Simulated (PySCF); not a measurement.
Finite-field polarisability of F²⁺ (fluorine, charge +2)

[He] 2s2 2p3, high-spin 4S determinant. Computed with PySCF 2.14 in aug-cc-pCVTZ-DK, with the spin-free X2C one-electron Hamiltonian (Gaussian nucleus). Frozen: 1s2. Energy changes in a uniform field (μhartree):

| axis | F (au) | HF | MP2 | CCSD | CCSD(T) |
| --- | --- | --- | --- | --- | --- |
| x | 0.013 | -107.092 | -102.803 | -102.779 | -102.780 |
| x | 0.026 | -428.360 | -411.221 | -411.127 | -411.130 |

Problem. Derive α along x at CCSD(T) from the two fields.

Solution. With ΔE = −αF²/2 − γF⁴/24, α = −(16 ΔE(F) − ΔE(2F))/(6F²) = 1.216 bohr³.

Problem. And the mean polarisability at each level?

Solution. HF 1.267, MP2 1.217, CCSD 1.216, CCSD(T) 1.216 bohr³.
